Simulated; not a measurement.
Results of a calculation; reference values are marked as such.
Species: the einsteinium ion Es+. Configuration: [Rn] 5f11 7s1. Level of theory: Dirac Kohn-Sham, Slater X-alpha with alpha = 0.68, spin-unpolarised, spherical densities, finite nucleus; open shells are shared between the two j in proportion to 2j + 1; Fermi nuclear charge, rms radius 5.85 fm (estimated from 0.836 A^(1/3) + 0.57 fm) (a radial shooting solver on a logarithmic mesh with Libxc functionals).

Normalised radial functions P(r) = r R(r) (large component), r in bohr:

```
   r/bohr * 5d5/2, o 6s1/2, + 5f7/2 (the largest magnitude, 1.32, reaches the edge; | marks zero, & curves that meet)
 0.001546                             & o
 0.001814                             & o
 0.002129                             &  o
 0.002498                             &  o
 0.002931                             &  o
  0.00344                             &  o
 0.004037                             &  o
   0.0047                             &  o
 0.005515                             &  o
 0.006472                             &  o
 0.007595                             & o
 0.008913                             & o
  0.01046                             &o
  0.01227                             &o
   0.0144                             &*
   0.0169                            o+*
  0.01968                           o +*
  0.02309                          o  + *
   0.0271                         o   +  *
   0.0318                         o   +   *
  0.03732                         o   +    *
  0.04379                          o  |+     *
  0.05139                            o|+      *
  0.06031                             |&        *
  0.07077                             | + o      *
  0.08239                             |  + o     *
  0.09669                             |   + o   *
   0.1135                             |    o+*
   0.1332                             | o*    +
   0.1563                          *o |        +
   0.1834                    *  o     |         +
   0.2152               *     o       |          +
   0.2525             *        o      |         +
   0.2963                *         o  |      +
    0.345                      *      |  +o
   0.4048                           + |  *      o
   0.4751                     +       |           o *
   0.5575                +            |        o             *
   0.6542           +                 | o                        *
   0.7678         +           o       |                          *
    0.901         +   o               |                      *
    1.057        o +                  |                *
    1.241       o    +                |          *
    1.444          o    +             |     *
    1.695               o  +          |  *
    1.989                    o+       |*
    2.334                       +o    *
    2.739                         + o *
    3.215                          + o*
    3.772                           + &
    4.427                            +&
    5.195                            +&
    6.048                             &
    7.097                             &
    8.329                             &
    9.774                             &
    11.47                             &
```

5d5/2: eigenvalue -131.11 eV, 2 radial nodes at r = 0.144, 0.385 bohr, <r> = 0.770 bohr, 90 % of the charge inside 1.12 bohr. 6s1/2: eigenvalue -63.463 eV, 5 radial nodes at r = 0.0134, 0.0563, 0.145, 0.317, 0.676 bohr, <r> = 1.28 bohr, 90 % of the charge inside 1.83 bohr. 5f7/2: eigenvalue -9.377 eV, 1 radial node at r = 0.380 bohr, <r> = 1.19 bohr, 90 % of the charge inside 1.94 bohr.

Cost: the run behind this took 0.15 s of wall time on one thread (processor not recorded).
